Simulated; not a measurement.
Program: an electronic-structure code.

The input (input.yaml):

```yaml
crystal:
  lattice:
    - [5.9, 0.0, 0.0]
    - [-4.425, 7.664325, 0.0]
    - [0.0, 0.0, 4.6846]
  atoms:
    - { symbol: Ti, position: [0.00173618, 0.0026613, -0.00057368] }
    - { symbol: Ti, position: [0.16575479, 0.22221807, 0.49798201] }
    - { symbol: Ti, position: [-0.00126002, 0.33255702, 0.00463557] }
    - { symbol: Ti, position: [0.16405578, 0.55230044, 0.5056678] }
    - { symbol: Ti, position: [-0.00851291, 0.66382217, 0.0055748] }
    - { symbol: Ti, position: [0.16148422, 0.89199583, 0.49931938] }
    - { symbol: Ti, position: [0.50225643, 0.00368777, -0.00289137] }
    - { symbol: Ti, position: [0.66765974, 0.22347614, 0.49862581] }
    - { symbol: Ti, position: [0.50038412, 0.33348599, 0.00544689] }
    - { symbol: Ti, position: [0.66418263, 0.55299542, 0.50307477] }
    - { symbol: Ti, position: [0.50468567, 0.66403014, 0.00285107] }
    - { symbol: Ti, position: [0.67466161, 0.89215702, 0.4969151] }
    - { symbol: H, position: [0.33273787, 0.77791219, 0.75133046] }
basis:
  ecutwfc: 420.0
kpoints:
  mp_grid: { grid: [3, 2, 4] }
hamiltonian:
  xc: pbe
  dispersion: d3bj
scf:
  occupations: { method: gaussian, width: 0.15 }
  lower_state_search: "off"
  max_iter: 76
neb:
  images: 0
  f_tol: 0.05
  initial_path: linear
  max_iterations: 8
  final_atoms:
    - { symbol: Ti, position: [0.00147983, 0.00255933, -0.00071291] }
    - { symbol: Ti, position: [0.1649635, 0.22177257, 0.50245443] }
    - { symbol: Ti, position: [-0.00223711, 0.33182246, -0.00240801] }
    - { symbol: Ti, position: [0.16285725, 0.55095355, 0.49782929] }
    - { symbol: Ti, position: [-0.00736108, 0.66421031, -0.00234865] }
    - { symbol: Ti, position: [0.16182153, 0.89158731, 0.49973148] }
    - { symbol: Ti, position: [0.50250224, 0.00417816, 0.00137649] }
    - { symbol: Ti, position: [0.66811869, 0.22385164, 0.50111355] }
    - { symbol: Ti, position: [0.50059294, 0.333799, -0.0040122] }
    - { symbol: Ti, position: [0.66410594, 0.55316627, 0.49920308] }
    - { symbol: Ti, position: [0.50376462, 0.66414202, -0.00114487] }
    - { symbol: Ti, position: [0.67473679, 0.89186421, 0.50190173] }
    - { symbol: H, position: [0.33128031, 0.7779375, 0.24828372] }
  order_check: true
```

Launched with:

```bash
$ dft run input.yaml --threads 4 --pin off --max-ram 10240MiB --backend cpu --events-out ev --progress --plain --runs-dir out
```

Q: Does this input run?

A: The input was rejected before any iteration.

```
Error: invalid value for `neb.images`: must be ≥ 1; got 0
```

Time and hardware: the PBE-D3(BJ) path search behind this (13 atoms in its input) lasted 0.04 s of wall time on 4 threads of Intel Xeon Platinum 8488C (Sapphire Rapids). The host was shared, so the time is rough. The program was a development build.
